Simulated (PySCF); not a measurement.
PySCF input (M06-2X/def2-TZVPD):

```python
from pyscf import gto, scf, dft

mol = gto.M(
    atom='''
    C     1.70161440   -0.25838259    0.02280429
    C     0.66537847    0.51635584    0.01308827
    Cl   -0.99344440   -0.10901309   -0.01506937
    H     1.99597846   -1.29178882    0.02006940
    H     0.69061921    1.59717185    0.02075454
    ''',
    basis='def2-tzvpd',
    charge=0,
    spin=1,
    verbose=4,
)

mf = dft.UKS(mol, xc='m062x').density_fit(auxbasis='def2-universal-jkfit')
mf.grids.level = 4
mf.conv_tol = 1e-9
mf.max_cycle = 100
mf.max_memory = 1500
mf.kernel()
if not mf.converged:
    mf = mf.newton()
    mf.kernel(mf.make_rdm1())
for _ in range(2):
    mo, _, stable, _ = mf.stability(return_status=True)
    if stable:
        break
    mf.kernel(mf.make_rdm1(mo, mf.mo_occ))
mf.analyze()
```

Output from SCF convergence onwards, cut off after orbital 104 of 138:

```
Extra cycle  E= -537.492208916081  delta_E= -1.13e-11  |g|= 4.02e-06  |ddm|= 1.78e-05
converged SCF energy = -537.492208916081  <S^2> = 0.76732672  2S+1 = 2.0172523
uhf_internal: lowest eigs of H = [0.17600988 0.27645463 0.35738281]
<class 'pyscf.df.df_jk.DFUKS'> wavefunction is stable in the internal stability analysis
**** SCF Summaries ****
Total Energy =                        -537.492208916081267
Nuclear Repulsion Energy =              80.687450416855668
One-electron Energy =                 -898.760247101287632
Two-electron Energy =                  280.580587768350711
Two-electron Coulomb Energy =          320.313394470469063
DFT Exchange-Correlation Energy =      -39.732806702118381
HOMO-LUMO gap [eV] =                     6.726455798490676
**** MO energy ****
                             alpha | beta                alpha | beta
MO #1   energy= -102.651911547794  | -102.650304274198  occ= 1 | 1
MO #2   energy= -10.6126295292091  | -10.613541449768   occ= 1 | 1
MO #3   energy= -10.58669706391    | -10.5777885415458  occ= 1 | 1
MO #4   energy= -9.8134846391082   | -9.81292244362205  occ= 1 | 1
MO #5   energy= -7.53730893589255  | -7.53326591116815  occ= 1 | 1
MO #6   energy= -7.53022609987676  | -7.52991761708209  occ= 1 | 1
MO #7   energy= -7.53009246303666  | -7.52939791323045  occ= 1 | 1
MO #8   energy= -0.975044525859211 | -0.9666761356949   occ= 1 | 1
MO #9   energy= -0.856817982351249 | -0.831241892443899 occ= 1 | 1
MO #10  energy= -0.673385495803821 | -0.656368227172422 occ= 1 | 1
MO #11  energy= -0.554666725779972 | -0.544500016044449 occ= 1 | 1
MO #12  energy= -0.528488083047407 | -0.504087487966874 occ= 1 | 1
MO #13  energy= -0.441230444067095 | -0.437975483096352 occ= 1 | 1
MO #14  energy= -0.386153300049106 | -0.382010191445769 occ= 1 | 1
MO #15  energy= -0.34288917325843  | -0.327525425681994 occ= 1 | 1
MO #16  energy= -0.322587369507984 | -0.0753946762160354 occ= 1 | 0
MO #17  energy= 0.0170771205092768 | 0.0208250515459869 occ= 0 | 0
MO #18  energy= 0.0229024970878514 | 0.0260635671667361 occ= 0 | 0
MO #19  energy= 0.0324193668188594 | 0.0329510821178968 occ= 0 | 0
MO #20  energy= 0.0337224062917809 | 0.039554246200558  occ= 0 | 0
MO #21  energy= 0.0524822937797344 | 0.0549586099959538 occ= 0 | 0
MO #22  energy= 0.0643094865496503 | 0.0645191771585859 occ= 0 | 0
MO #23  energy= 0.0886844425950869 | 0.087489717863491  occ= 0 | 0
MO #24  energy= 0.110280492425519  | 0.106248616930964  occ= 0 | 0
MO #25  energy= 0.127471011677142  | 0.137828498770485  occ= 0 | 0
MO #26  energy= 0.159311115073827  | 0.154481159632807  occ= 0 | 0
MO #27  energy= 0.172799950039219  | 0.158862028496999  occ= 0 | 0
MO #28  energy= 0.186727379376619  | 0.17456557567435   occ= 0 | 0
MO #29  energy= 0.190161699714662  | 0.186871418415166  occ= 0 | 0
MO #30  energy= 0.214030330755666  | 0.196772262045224  occ= 0 | 0
MO #31  energy= 0.236942497310154  | 0.223183910548962  occ= 0 | 0
MO #32  energy= 0.240884460288307  | 0.231388720407455  occ= 0 | 0
MO #33  energy= 0.24648288478717   | 0.236655256707024  occ= 0 | 0
MO #34  energy= 0.247328619098614  | 0.241979073446129  occ= 0 | 0
MO #35  energy= 0.260075845352697  | 0.257133825624677  occ= 0 | 0
MO #36  energy= 0.280591235148828  | 0.271405146856087  occ= 0 | 0
MO #37  energy= 0.284726020772943  | 0.278087395121476  occ= 0 | 0
MO #38  energy= 0.288526292544157  | 0.280015840121635  occ= 0 | 0
MO #39  energy= 0.297038977552969  | 0.294674168778067  occ= 0 | 0
MO #40  energy= 0.319498938347186  | 0.313668425387043  occ= 0 | 0
MO #41  energy= 0.343543784113849  | 0.340703391378552  occ= 0 | 0
MO #42  energy= 0.351480060811169  | 0.34584713966627   occ= 0 | 0
MO #43  energy= 0.353171630348394  | 0.355664661665623  occ= 0 | 0
MO #44  energy= 0.37233441551579   | 0.361999087232141  occ= 0 | 0
MO #45  energy= 0.400411901463553  | 0.385120095388873  occ= 0 | 0
MO #46  energy= 0.400861373304072  | 0.400379575595739  occ= 0 | 0
MO #47  energy= 0.41322222012064   | 0.415012733486358  occ= 0 | 0
MO #48  energy= 0.441269407998934  | 0.432235999032487  occ= 0 | 0
MO #49  energy= 0.490192124513524  | 0.478008739086874  occ= 0 | 0
MO #50  energy= 0.497172289110159  | 0.490998846336955  occ= 0 | 0
MO #51  energy= 0.518533292008982  | 0.518919932615413  occ= 0 | 0
MO #52  energy= 0.539130147549388  | 0.524916241927917  occ= 0 | 0
MO #53  energy= 0.56238770623717   | 0.554819699390084  occ= 0 | 0
MO #54  energy= 0.622219216724439  | 0.619430408341706  occ= 0 | 0
MO #55  energy= 0.62409493762499   | 0.622126676885096  occ= 0 | 0
MO #56  energy= 0.643423040369158  | 0.644133938595427  occ= 0 | 0
MO #57  energy= 0.659044609681227  | 0.64415019481245   occ= 0 | 0
MO #58  energy= 0.674262175900715  | 0.662760806043932  occ= 0 | 0
MO #59  energy= 0.691628539107428  | 0.690604087576872  occ= 0 | 0
MO #60  energy= 0.72062062134511   | 0.716811467788479  occ= 0 | 0
MO #61  energy= 0.724228774979332  | 0.723525159915226  occ= 0 | 0
MO #62  energy= 0.72681836299115   | 0.724696826483943  occ= 0 | 0
MO #63  energy= 0.74130865958848   | 0.741649868517226  occ= 0 | 0
MO #64  energy= 0.796316068003501  | 0.798639882622856  occ= 0 | 0
MO #65  energy= 0.812977377851083  | 0.817072907621768  occ= 0 | 0
MO #66  energy= 0.820167267958142  | 0.827354461434777  occ= 0 | 0
MO #67  energy= 0.830945356367632  | 0.829883086821159  occ= 0 | 0
MO #68  energy= 0.889334042659097  | 0.899748842076957  occ= 0 | 0
MO #69  energy= 0.915349480086377  | 0.920991092677558  occ= 0 | 0
MO #70  energy= 1.06525633626588   | 1.06648981284958   occ= 0 | 0
MO #71  energy= 1.07566873409501   | 1.07461221201429   occ= 0 | 0
MO #72  energy= 1.15284515318099   | 1.15249918798926   occ= 0 | 0
MO #73  energy= 1.16768921491271   | 1.1649862421704    occ= 0 | 0
MO #74  energy= 1.19598691110436   | 1.19797056700433   occ= 0 | 0
MO #75  energy= 1.32416807453311   | 1.32409210500667   occ= 0 | 0
MO #76  energy= 1.4014377818576    | 1.40075393762635   occ= 0 | 0
MO #77  energy= 1.46985937966562   | 1.45561987354945   occ= 0 | 0
MO #78  energy= 1.527478181919     | 1.53097614378486   occ= 0 | 0
MO #79  energy= 1.66501666244053   | 1.67974221699833   occ= 0 | 0
MO #80  energy= 1.76277478908618   | 1.78766834425099   occ= 0 | 0
MO #81  energy= 1.79242554973647   | 1.79467243507252   occ= 0 | 0
MO #82  energy= 1.84148356940342   | 1.84013066624735   occ= 0 | 0
MO #83  energy= 1.84285399645553   | 1.8459579005841    occ= 0 | 0
MO #84  energy= 1.85508068590794   | 1.86470344398044   occ= 0 | 0
MO #85  energy= 1.92036686265399   | 1.92183466583599   occ= 0 | 0
MO #86  energy= 1.94526260212379   | 1.95165458574435   occ= 0 | 0
MO #87  energy= 1.97132012914095   | 1.9745398628747    occ= 0 | 0
MO #88  energy= 1.98143729729388   | 1.9816032967351    occ= 0 | 0
MO #89  energy= 1.98172843924616   | 1.98314783798207   occ= 0 | 0
MO #90  energy= 2.02144701550793   | 2.02515245265291   occ= 0 | 0
MO #91  energy= 2.05481056567598   | 2.05760132883045   occ= 0 | 0
MO #92  energy= 2.05651947442914   | 2.06049160453566   occ= 0 | 0
MO #93  energy= 2.10863929443261   | 2.10774237067712   occ= 0 | 0
MO #94  energy= 2.12670575905599   | 2.12739944710939   occ= 0 | 0
MO #95  energy= 2.14201126489737   | 2.14402008923266   occ= 0 | 0
MO #96  energy= 2.22071449558565   | 2.22276314490377   occ= 0 | 0
MO #97  energy= 2.22089153845738   | 2.22573517735532   occ= 0 | 0
MO #98  energy= 2.26634717783588   | 2.26560679066875   occ= 0 | 0
MO #99  energy= 2.29777522774108   | 2.30470397961583   occ= 0 | 0
MO #100 energy= 2.41694127730793   | 2.42299041845102   occ= 0 | 0
MO #101 energy= 2.45260015237819   | 2.45530000379866   occ= 0 | 0
MO #102 energy= 2.46284345601925   | 2.47130465264102   occ= 0 | 0
MO #103 energy= 2.53460131895616   | 2.53237209266989   occ= 0 | 0
MO #104 energy= 2.56756626953495   | 2.56648488719154   occ= 0 | 0
```
